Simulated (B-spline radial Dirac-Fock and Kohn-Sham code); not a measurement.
Method: Dirac-Fock ΔSCF + Breit + QED. Computed with a radial atomic solver. Free atoms and ions in their tabulated ground configurations, energies from the vacuum level.

Question: Order these levels by binding energy, lowest first.
A. Ba⁶⁺ 5s
B. Ir³⁺ 5p1/2
C. Np⁶⁺ 6p3/2
D. Te 4p1/2
E. Kr³⁺ 3d5/2
F. Ni⁴⁺ 3p1/2

Answer: C (90.18 eV), A (102.0 eV), B (106.1 eV), E (135.2 eV), D (138.5 eV), F (149.7 eV).

Question: Order these levels by binding energy, lowest first.
A. Hs⁴⁺ 2s
B. Sg⁵⁺ 2p3/2
C. Rn⁷⁺ 2p1/2
D. Rh 1s
E. No⁷⁺ 2p3/2
F. Es⁴⁺ 2s

Answer: C (17428.4 eV), E (21977.7 eV), D (23228.0 eV), B (23981.7 eV), F (26848.8 eV), A (34816.6 eV).
